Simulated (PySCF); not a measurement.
## [Dy(HCOO)3]−: from a saddle point downhill

PySCF 2.14.0, RKS PBE0, Dy lcecp-0-SVP with ECP56, O def2-SVP, C def2-SVP, H def2-SVP; non-relativistic Hamiltonian with scalar-relativistic core potentials where named; density fitting; no spin-orbit coupling. Relaxed within the symmetry of its start, the geometry (D3h) is

```xyz
13

Dy    0.0000    0.0000    0.0000
O     2.2856    0.0000    1.1135
O     2.2856    0.0000   -1.1135
C     2.8592    0.0000    0.0000
H     3.9843    0.0000    0.0000
O    -1.1428    1.9793    1.1135
O    -1.1428    1.9793   -1.1135
C    -1.4296    2.4761    0.0000
H    -1.9922    3.4505    0.0000
O    -1.1428   -1.9794    1.1135
O    -1.1428   -1.9794   -1.1135
C    -1.4296   -2.4761    0.0000
H    -1.9921   -3.4505    0.0000
```

and its lowest harmonic modes are -52, 38, 38, 51, 51, 60 cm⁻¹ (negative: unstable). It was moved along the lowest mode and relaxed again, within the group D3 that the move left.

**Question.** Where does it end, and how much lower?

**Answer.** In D3, 0.012 eV lower, after 5 steps:
```xyz
13

Dy    0.0000    0.0000    0.0000
O     2.2830   -0.2493    1.0850
O     2.2829    0.2493   -1.0850
C     2.8566    0.0000    0.0000
H     3.9816    0.0000    0.0000
O    -0.9256    2.1017    1.0850
O    -1.3574    1.8524   -1.0850
C    -1.4283    2.4739    0.0000
H    -1.9908    3.4482    0.0000
O    -1.3573   -1.8525    1.0850
O    -0.9256   -2.1017   -1.0850
C    -1.4283   -2.4739    0.0000
H    -1.9908   -3.4482    0.0000
```

**Question.** How do the contacts change?

**Answer.** 
| contact | saddle (Å) | end (Å) |
| --- | --- | --- |
| Dy1–O2 (HCOO) | 2.542 | 2.540 |
| Dy1–O6 (HCOO) | 2.542 | 2.540 |
| Dy1–O10 (HCOO) | 2.542 | 2.540 |
| Dy1–O3 (HCOO) | 2.542 | 2.540 |
| Dy1–O7 (HCOO) | 2.542 | 2.540 |


**Question.** Is the end a minimum?

**Answer.** Yes, as far as the noise of the softest modes lets one tell (those above −25 cm⁻¹ count as noise); lowest modes 41, 48, 48, 61, 65, 65 cm⁻¹.

An lcecp potential fixes the number of 4f electrons, so in runs with it no electron can move into or out of that shell; real Dy(II) is rare or takes another configuration.

State: singlet in the valence, with the 4f electrons in the core potential.

Time and hardware: 4 timed runs behind this (inputs of 13 atoms) needed 2 to 5.3 min of wall time each, on 4 threads of AMD EPYC (Zen 3). The hosts were shared with other jobs.
